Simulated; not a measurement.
Species: Ac IV. Configuration: [Xe] 4f14 5d10 6p6 7s2 (not the ground configuration). All-electron calculation, non-relativistic Kohn-Sham, exchange-only r2SCAN, spin-unpolarised, spherical densities, point nucleus; meta-GGA in the generalised Kohn-Sham scheme; relativity is left out, which matters for an element this heavy. Program: a radial shooting solver on a logarithmic mesh with Libxc functionals.

Normalised radial functions P(r) = r R(r), r in bohr:

```
   r/bohr * 5s, o 5p (the largest magnitude, 1.23, reaches the edge; | marks zero, & curves that meet)
0.0007684                             o*
 0.001232                             o *
 0.001975                             o *
 0.003166                             o  *
 0.005076                             |o   *
 0.008138                             | o  *
  0.01305                             |   &
  0.02092                             *     o
  0.03353                       *     |       o
  0.05333                     *       |    o
   0.0855                       o     | *
   0.1371                  o          |           *
   0.2198                       *     |      o
   0.3523              *              |             o
   0.5648            o                |                  *
   0.9056  o                          |                          *
    1.452                     o       |      *
    2.328                            o*
    3.731                             &
    5.935                             &
    9.514                             &
```

5s: eigenvalue -246.91 eV, 4 radial nodes at r = 0.0216, 0.0801, 0.199, 0.446 bohr, <r> = 0.803 bohr, 90 % of the charge inside 1.13 bohr. 5p: eigenvalue -200.67 eV, 3 radial nodes at r = 0.0684, 0.191, 0.450 bohr, <r> = 0.840 bohr, 90 % of the charge inside 1.19 bohr.

Cost: the calculation behind this took 0.11 s of wall time on one thread of Arm Neoverse V2. The host was shared, so the time is rough.
